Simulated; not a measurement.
Reactions of GaH3O, SMILES `[OH][GaH2]`.

Isolated molecules relaxed with PBE0-D4/def2-TZVP; ΔE leaves out vibrations. CCSD(T)/CBS is the MP2 limit (def2-TZVPP, def2-QZVPP) plus CCSD(T) − MP2 in def2-TZVPP, frozen cores. This one scheme is used for every species, atoms too. Double bonds are as drawn, so ΔE can hold a change between cis and trans. Functionals use def2-TZVPP. No spin–orbit coupling; open shells (•) take unrestricted orbitals. Spin–orbit coupling would lower the free atoms: a little for Cl. def2 core potentials past Kr. For Ga, In outer-core shells are correlated without core-valence functions, so the limit isn't a true one: a few kJ/mol of doubt a bond, and 10 to 20 or more in all where bonds break to atoms. Scalar relativity is left out up to krypton. One conformer a species, not always the lowest.

```csv
reaction,PBE-D4 (eV),B2PLYP (eV),ωB97M-V (eV)
`[OH][GaH2]` + `N=COCF` → `N=[CH][GaH][OH]` + `OCF`,-0.06,-0.09,-0.07
`[OH][GaH2]` + Cl• → `[O][GaH2]`• + HCl,0.48,0.68,0.59
`[OH][GaH2]` + H• → `[O][GaH2]`• + H₂,0.55,0.52,0.53
`[OH][GaH2]` + `C#C` → `C#[C][GaH2]` + H₂O,0.29,0.33,0.29
`[OH][GaH2]` + `C/C(O)=N\[SiH3]` → `O/[C]([GaH2])=N/[SiH3]` + CH₃OH,1.43,1.59,1.51
`[OH][GaH2]` + `C#CNCN` → `N[CH2][GaH][OH]` + `C#CN`,-0.17,-0.13,-0.12
`[OH][GaH2]` + `C=C[SiH](O)[SiH2]O` → `O[SiH2][GaH][OH]` + `C=C[SiH2]O`,-0.29,-0.33,-0.33
`[OH][GaH2]` + `BCC1CO1` → `[BH2][GaH][OH]` + `CC1CO1`,0.15,0.18,0.23
`[OH][GaH2]` + `CC(C)[O][InH][NH2]` → `CC(C)[O][GaH][OH]` + `[NH2][InH2]`,-0.34,-0.35,-0.37
`[OH][GaH2]` + `O[SiH3]` → `[SiH3][O][GaH2]` + H₂O,-0.12,-0.15,-0.15
```

(1) Give the CCSD(T)/CBS values in the same order. (Best estimate.)

Largest T1 diagnostic: 0.019, for `[O][GaH2]`•.

Answers

(1) The program gave: -0.18, 0.70, 0.60, 0.25, 1.50, -0.19, -0.32, 0.15, -0.31, -0.19 eV.

Wall times of runs on species here (2 to 16 atoms): PBE-D4/def2-TZVPP single point (27 runs), 0.1 to 13 s each on 2 to 4 threads, plus one NVIDIA H100 GPU for 3 of the runs; PBE0-D4/def2-TZVP vibrational analysis (20 runs), 0.15 s to 4 min each on 2 to 4 threads, plus one NVIDIA H100 GPU for 2 of the runs. They ran on various AMD EPYC and Arm Neoverse processors (where recorded). Some hosts and some GPUs were shared, and the program was a development build.
